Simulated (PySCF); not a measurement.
# `CC1=C[C@@H]1[Si@H](C)BF`, C$_{5}$H$_{10}$BFSi

Geometry:
```
atom   x (Å)   y (Å)   z (Å)
  C1   2.536   1.259  -0.085
  C2   1.771   0.115   0.410
  C3   1.646  -1.110   0.812
  C4   0.363  -0.306   0.769
 Si5  -0.968  -0.587  -0.565
  C6  -1.752   1.118  -0.929
  B7  -2.277  -1.929   0.059
  F8  -3.410  -1.541   0.612
  H9   2.181   1.529  -1.080
 H10   3.598   1.027  -0.135
 H11   2.387   2.120   0.567
 H12   2.054  -2.061   1.049
 H13  -0.013   0.046   1.734
 H14  -0.226  -0.981  -1.785
 H15  -2.234   1.522  -0.042
 H16  -2.509   1.048  -1.705
 H17  -1.011   1.841  -1.257
 H18  -2.144  -3.101   0.035
```

Theory: TDDFT LC-wPBE/def2-SVPD circular dichroism and optical rotation, one conformer, gas phase in PySCF. Geometry: GFN2-xTB.

The molecule is flexible and this is one conformer; a measurement averages over conformers.

(1) Draw the ECD and absorption spectra from the lowest 8 states, each a Gaussian of half-width 0.2 eV at 1/e height.

## Answers

(1) 
```csv
E (eV),λ (nm),Δε (L mol⁻¹ cm⁻¹),ε (L mol⁻¹ cm⁻¹)
4.08,304,+0.05,3.28
4.23,293,+1.15,79.3
4.38,283,+9.07,624
4.53,274,+23.16,1590
4.68,265,+19.20,1320
4.83,257,+5.17,356
4.98,249,+0.45,31.1
5.13,242,+0.01,1.79
5.28,235,-0.12,37
5.43,228,-1.54,494
5.58,222,-5.66,2320
5.73,216,-0.36,4980
5.88,211,+19.60,6910
6.03,206,+19.82,5020
6.18,201,+5.71,1360
6.33,196,+1.25,185
6.48,191,+4.43,382
6.63,187,+8.51,741
6.78,183,+3.48,588
6.93,179,-17.10,1120
7.08,175,-62.07,3150
7.23,172,-79.53,3540
7.38,168,-62.19,1930
```
Δε uses R in velocity form, ε uses f in length form. Only the states computed contribute, so the short-wavelength end is incomplete.

The PySCF run behind this (18 atoms in its input) took 2 min of wall time on one thread of Arm Neoverse V1, with a peak memory of 0.99 GiB. The host was shared, so the time is rough.
